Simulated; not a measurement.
`[NH2][ZnH]` + H₂ → `[ZnH2]` + NH₃ at 298.15 K and 1 bar (hydrogenolysis of a Zn–N bond).

Isolated molecules relaxed with PBE0-D4/def2-TZVP; ΔE leaves out vibrations. CBS: MP2 limit from def2 TZ/QZ plus the TZ coupled-cluster correction, frozen cores. This one scheme is used for every species. Scalar relativity is left out up to krypton.

| species | CCSD(T)/CBS energy (Eh) | H − E (kJ/mol) | S (J/(mol·K)) |
| --- | --- | --- | --- |
| `[NH2][ZnH]` | -1834.88092 | 93.2 | 261.0 |
| H₂ | -1.17544 | 35.1 | 130.4 |
| `[ZnH2]` | -1779.54550 | 39.9 | 200.9 |
| NH₃ | -56.50880 | 100.5 | 192.4 |

H − E and S are ideal-gas, rigid-rotor, harmonic terms from PBE0-D4/def2-TZVP. The MP2-based limit puts H₂ 0.8 mEh under its directly extrapolated value; such offsets cancel only in part. 1 Eh = 2625.50 kJ/mol, R = 8.31446 J/(mol·K).

By hand: ΔE, ΔH, ΔS and ΔG.

ΔE = (-1779.54550) + (-56.50880) − (-1834.88092) − (-1.17544) = 0.00206 Eh = 5.4 kJ/mol. Δ(H − E) = 39.9 + 100.5 − 93.2 − 35.1 = 12.1, so ΔH = 17.5 kJ/mol. ΔS = 200.9 + 192.4 − 261.0 − 130.4 = 1.9 J/(mol·K). ΔG = 17.5 − 298.15 × (1.9)/1000 = 16.9 kJ/mol.

By hand: the equilibrium constant, and the temperature at which ΔG would vanish if ΔH and ΔS stayed fixed.

log₁₀ K = −ΔG/(RT ln 10) = -3.0. ΔG = 0 at ΔH/ΔS = 9211 K, far beyond where these terms or the molecules hold.

The number of gas molecules stays the same, so ΔS is small and ΔH decides. A doubt of 5 kJ/mol in ΔE shifts log₁₀ K by 0.9 here. These are equilibria of isolated gas molecules and say nothing of rates. Largest T1 diagnostic: 0.016 (customary marks: 0.02 for closed shells, 0.045 for open ones).

Wall-clock times of runs on species here (2 to 5 atoms): PBE0-D4/def2-TZVP relaxation (4 runs), 0.15 to 9 s each; PBE0-D4/def2-TZVP vibrational analysis (4 runs), 0.15 to 24 s each. They ran on 2 threads of AMD EPYC 7R13 (where recorded). Some hosts were shared with other jobs. The program was a development build.
